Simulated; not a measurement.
Ionisation ladder of lanthanum, from La I to La XXII. Each ion is in the ground configuration listed by NIST, and IE = E(next ion) - E(this ion). Method: scalar-relativistic Kohn-Sham, PBEsol, spin-polarised, spherical densities, finite nucleus; open shells are filled with parallel spins first (spin-orbit coupling, left out, can overturn this in heavy ions); Fermi nuclear charge, rms radius 4.855 fm; computed with a radial shooting solver on a logarithmic mesh with Libxc functionals.

| species | configuration | E (hartree) | IE, Delta-SCF (eV) | -e(HOMO) (eV) | HOMO | <r> HOMO (bohr) | IE, NIST (eV) | kind | error (eV) |
|---|---|---|---|---|---|---|---|---|---|
| La I | [Xe] 5d1 6s2 | -8489.6359 | 5.581 | 3.324 | 5d up | 2.97 | 5.577 | exp. | +0.004 |
| La II | [Xe] 5d2 | -8489.4308 | 11.209 | 7.621 | 5d up | 2.86 | 11.185 | exp. | +0.024 |
| La III | [Xe] 5d1 | -8489.0189 | 19.090 | 14.991 | 5d up | 2.57 | 19.177 | exp. | -0.088 |
| La IV | [Xe] | -8488.3174 | 50.624 | 44.766 | 5p | 1.75 | 50.0 | semi-emp. | +0.674 |
| La V | [Kr] 4d10 5s2 5p5 | -8486.4570 | 62.603 | 56.581 | 5p down | 1.71 | 62 | semi-emp. | +1.003 |
| La VI | [Kr] 4d10 5s2 5p4 | -8484.1563 | 74.792 | 68.703 | 5p down | 1.66 | 74 | theory | +0.792 |
| La VII | [Kr] 4d10 5s2 5p3 | -8481.4077 | 91.210 | 84.565 | 5p up | 1.62 | 88 | theory | +3.210 |
| La VIII | [Kr] 4d10 5s2 5p2 | -8478.0558 | 104.69 | 97.956 | 5p up | 1.58 | 105 | theory | -0.3 |
| La IX | [Kr] 4d10 5s2 5p1 | -8474.2084 | 118.24 | 111.51 | 5p up | 1.55 | 119 | theory | -0.8 |
| La X | [Kr] 4d10 5s2 | -8469.8632 | 153.10 | 145.75 | 5s | 1.39 | 151 | semi-emp. | +1.7 |
| La XI | [Kr] 4d10 5s1 | -8464.2369 | 170.06 | 162.54 | 5s up | 1.37 | 168.8 | semi-emp. | +1.3 |
| La XII | [Kr] 4d10 | -8457.9872 | 277.19 | 263.24 | 4d | 0.745 | 275 | theory | +2.2 |
| La XIII | [Kr] 4d9 | -8447.8008 | 305.69 | 291.43 | 4d down | 0.733 | 303 | theory | +2.7 |
| La XIV | [Kr] 4d8 | -8436.5669 | 334.81 | 320.26 | 4d down | 0.721 | 332 | theory | +2.8 |
| La XV | [Kr] 4d7 | -8424.2628 | 364.49 | 349.68 | 4d down | 0.711 | 364 | theory | +0.5 |
| La XVI | [Kr] 4d6 | -8410.8679 | 394.68 | 379.63 | 4d down | 0.700 | 393 | theory | +1.7 |
| La XVII | [Kr] 4d5 | -8396.3637 | 433.87 | 418.10 | 4d up | 0.688 | 431 | theory | +2.9 |
| La XVIII | [Kr] 4d4 | -8380.4191 | 466.07 | 450.02 | 4d up | 0.679 | 464 | theory | +2.1 |
| La XIX | [Kr] 4d3 | -8363.2914 | 498.81 | 482.50 | 4d up | 0.670 | 498 | theory | +0.8 |
| La XX | [Kr] 4d2 | -8344.9604 | 532.05 | 515.51 | 4d up | 0.661 | 533 | theory | -0.9 |
| La XXI | [Kr] 4d1 | -8325.4078 | 565.74 | 548.99 | 4d up | 0.652 | 566 | theory | -0.3 |
| La XXII | [Kr] | -8304.6174 | 704.30 | 687.11 | 4p | 0.626 | 696 | theory | +8.3 |

Reference values: NIST Atomic Spectra Database (exp. = measured, semi-emp. = semi-empirical, theory = theoretical value adopted there). Errors are taken from the NIST values before rounding. The ionisation energy per charge of the ion left behind rises most, in proportion, at La IV ([Xe]), from 6.363 to 12.656 eV. Against the entries that are not theoretical the mean signed error is +0.7 % and the largest +1.6 %. Open shells are spherical and high-spin; term and fine-structure splittings are not resolved. Spin-orbit splitting is averaged out at the scalar-relativistic level.

Time and hardware: 23 timed runs behind this took 0.14 to 2.8 s of wall time each (median 0.18 s), on one thread (processor not recorded).
